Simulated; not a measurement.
The same path of CH5NOSSi (10 atoms, charge 0, multiplicity 1) was run twice with different band settings. Made: Si2–C4. The coordinate that changes most is the dihedral H8–N3–C4–H9.

Computed with an electronic-structure code, RKS PBE0-D4/STO-3G.

Relaxed end points:

```xyz
10
Properties=species:S:1:pos:R:3
O -1.267 -0.694 2.342
Si 0.312 -0.342 1.726
N -0.087 -0.386 -0.136
C 0.320 0.465 -1.079
S 0.635 0.031 -2.752
H -1.243 -1.691 2.543
H 0.167 1.128 1.758
H -0.300 -1.337 -0.541
H 0.561 1.484 -0.744
H 0.984 1.291 -3.114
```

```xyz
10
Properties=species:S:1:pos:R:3
O -1.562 -0.575 1.655
Si -0.064 0.055 1.176
N 0.815 -0.866 -0.081
C 0.306 0.542 -0.542
S -0.950 0.516 -1.830
H -1.901 -1.044 0.820
H 0.581 0.704 2.291
H 1.863 -0.759 0.055
H 1.108 1.273 -0.726
H -0.113 0.103 -2.815
```

Common settings: spring 5.0 eV/Å²; optimiser quadratic models (default); start path through a guess of the saddle point; force threshold 0.03 eV/Å; iteration limit 60; end points relaxed.

| run | movable images | climbing image |
| --- | --- | --- |
| 1 | 7 | yes |
| 2 | 2 | no |

Q: What does each run give, and how far can it be trusted?

A: Run 1: converged after 52 iterations, highest image 0.615 eV above the first end. The profile has 2 maxima (images 1, 4) with wells between them (image 2): this band takes more than one step, which may be the mechanism or a detour left from its start path. The dihedral H8–N3–C4–H9 jumps by 130° between images 5 and 6, so the path isn't resolved there. Neighbouring images differ by up to 1.2 eV, so the band resolves the path poorly. A vibrational analysis at the climbing image gives one clearly imaginary mode, 384i cm⁻¹: a first-order saddle point.
Run 2: converged after 19 iterations, highest image 0.210 eV above the first end. The dihedral H8–N3–C4–H9 jumps by 145° between images 1 and 2, so the path isn't resolved there. No image climbed, so the highest image needn't sit at the top of the path. A band with more images between the same ends climbed to 0.62 eV, so this one has probably stepped over the top. So few images can step over the top or miss a turn of the path.
Limits of this set-up: minimal basis.

Wall-clock times: PBE0-D4/STO-3G relaxation (2 runs, 10 atoms), 54 to 81 s each; PBE0-D4/STO-3G vibrational analysis, 99 s; PBE0-D4/STO-3G path search (2 runs, 10 atoms), 90 s to 13 min each. They ran on one thread of Arm Neoverse V1. Launch command: `dft run input.yaml --threads 1 --pin off --max-ram 2048MiB --backend cpu --events-out ev --progress --plain --runs-dir out`. Each time covers all that its run computed. The hosts were shared, so the times are rough. The program was a development build.
